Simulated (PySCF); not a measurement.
**Structure from NMR data**

Molecular formula: C₆H₉ClOSi₂. Simulated spectra:

$^{1}$H NMR (400 MHz, computed): δ 5.51 (m, 1H), 5.34 (m, 1H), 3.23 (m, 1H), 3.12 (m, 1H), 2.28 (s, 3H), 1.86 (m, 1H), 0.53 (m, 1H).

$^{13}$C{$^{1}$H} NMR (computed): δ 186.7, 106.6, 84.3, 36.0, 9.5, 1.5.

Gas phase, non-relativistic Hamiltonian, fast rotation and ring inversion assumed for equivalent nuclei, one conformer. Geometry: GFN2-xTB; shielding tensors at PBE0/pcSseg-1 (GIAO); PySCF 2.14.0 with density-fitted response routines.

Shifts are taken against calculated references (same method and geometry level): TMS for $^{1}$H (31.72 ppm), $^{13}$C (186.93 ppm).

Problem. Which candidate is it?
A. [SiH3]O[SiH2]C1=CC=C/C1=C\Cl
B. CC(=O)C#C[C@@H]1[SiH2][C@H]1[SiH2]Cl
C. [SiH3]OC1=CC=C[SiH2]/C1=C/Cl

Solution. B. 

Rings plus π bonds: 4 (1 ring in the answer). 6 carbon signals for 6 carbons: no two carbons are equivalent. Carbon types of the structure: 3 × C, 2 × CH, 1 × CH3, leaving 4 H on heteroatoms. δC 186.7: carbonyl carbon of an ynone. δC 106.6, 84.3: alkyne carbon. δC 36.0: methyl carbon α to a carbonyl; the adjacent C=O deshields it moderately. δC 9.5, 1.5: three-membered-ring carbon; carbons of three-membered rings are unusually shielded. δH 2.28: hydrogen on a methyl carbon α to a carbonyl; α to C=O.

The others: [SiH3]O[SiH2]C1=CC=C/C1=C\Cl would give 6 signals for carbon-bound and other non-exchanging H, not 7; [SiH3]OC1=CC=C[SiH2]/C1=C/Cl would give 6 signals for carbon-bound and other non-exchanging H, not 7.

Shifts are as computed. Against solution values, carbons near 30 ppm lie about +3 ppm off and those near 130 ppm about +5 ppm. Of 1309 compounds with measured shifts, 239 miss one by over three times the rms of a fit or turn the order of signals round; such compounds aren't used in these exercises. No couplings were computed; multiplicities are counted from neighbouring protons, with m where these are inequivalent, close in shift, in a saturated or five-membered ring or joined by F or P, and br s for small geminal =CH2 splittings.

Run times: 3 timed runs behind this (PBE0/pcSseg-1 NMR shielding; inputs of 19 atoms) needed 72 s to 1.7 min of wall time each, on one thread of Arm Neoverse N1 or Arm Neoverse V1. The hosts were shared, so the times are rough.
